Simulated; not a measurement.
`O[CH2][Ga]([OH])[OH]` + H–F → `[OH][Ga]([OH])[CH2]F` + H₂O  (substitution at a C–O bond)

Isolated molecules relaxed with PBE0-D4/def2-TZVP; ΔE leaves out vibrations. CCSD(T)/CBS is the MP2 limit (def2-TZVPP, def2-QZVPP) plus CCSD(T) − MP2 in def2-TZVPP, frozen cores. This one scheme is used for every species. DFT in def2-TZVPP. For Ga outer-core shells are correlated without core-valence functions, which leaves a few kJ/mol of doubt a bond. Scalar relativity is left out up to krypton. Each species was taken in one conformer, which may not be the lowest.

CCSD(T)/CBS gives 0.0 kcal/mol.

Another level gave -1.1 kcal/mol. Which?
A. MP2/def2-TZVPP
B. HF/def2-TZVPP
C. B2PLYP/def2-TZVPP
D. CCSD(T)/def2-TZVPP

C. B2PLYP -1.1, HF/def2-TZVPP -3.6, CCSD(T)/def2-TZVPP -0.2, MP2/def2-TZVPP 1.0 kcal/mol.

Largest T1 diagnostic among the species: 0.014.

In def2-TZVPP, CCSD(T) changes the Hartree–Fock value by +3.4 kcal/mol (the triples alone add +0.5 kcal/mol) and MP2 changes it by +4.5 kcal/mol. The D4 term adds +0.8 kcal/mol with B3LYP and +0.4 kcal/mol with PBE0; it sums over pairs of atoms, weighted by their polarisabilities, and B3LYP, whose exchange is more repulsive, gets the larger term.

CCSD(T)/CBS has its own doubt, a few kJ/mol and more with outer-core shells, so smaller differences from it don't rank the levels.

B3LYP here is the variant with VWN-RPA as its local correlation; programs differ in this.

Wall times of runs on species here (2 to 10 atoms): CCSD(T)/def2-QZVPP single point (2 runs), 0.75 to 1.4 s each on 2 threads; CCSD(T)/def2-TZVPP single point (4 runs), 0.25 s to 4.2 min each on 2 to 4 threads. The processor was Arm Neoverse V2 (where recorded). Some hosts were shared with other jobs. The program was a development build.
